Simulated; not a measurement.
Reactions of C2H7GaO2S, SMILES `C[O][Ga]([SH])[O]C`.

Calculated with an electronic-structure code (gas phase, PBE0-D4/def2-TZVP geometries, no zero-point term in ΔE). CBS: MP2 limit from def2 TZ/QZ plus the TZ coupled-cluster correction, frozen cores. For Br, Ga, Ge outer-core shells are correlated without core-valence functions, which leaves a few kJ/mol of doubt a bond. Scalar relativity is left out up to krypton. One conformer a species, not always the lowest.

```tsv
reaction	MP2/CBS(def2) (kcal/mol)
`C[O][Ga]([SH])[O]C` + `CC(N)O` → `CNC(C)O` + `C[O][Ga]([OH])[SH]`	-7.6
`C[O][Ga]([SH])[O]C` + `C[SiH2]Br` → `C[SiH](C)Br` + `C[O][Ga]([OH])[SH]`	-29.0
`C[O][Ga]([SH])[O]C` + `[NH2][GeH2][OH]` → `C[NH][GeH2][OH]` + `C[O][Ga]([OH])[SH]`	-7.7
`C[O][Ga]([SH])[O]C` + `C=C(N)O` → `C=C(O)NC` + `C[O][Ga]([OH])[SH]`	-10.4
```

Problem. Give the CCSD(T)/CBS values in the same order. (An estimate is asked.)

Solution. Computed: -6.8, -27.0, -6.8, -9.2 kcal/mol.

Largest T1 diagnostic: 0.014, for `C[O][Ga]([OH])[SH]`.

Wall-clock times of runs on species here: PBE0-D4/def2-TZVP vibrational analysis (6 runs), 42 s to 3.7 min each. They ran on 2 to 4 threads of various Arm Neoverse and Intel Xeon processors (where recorded). Some shared hosts; development build.
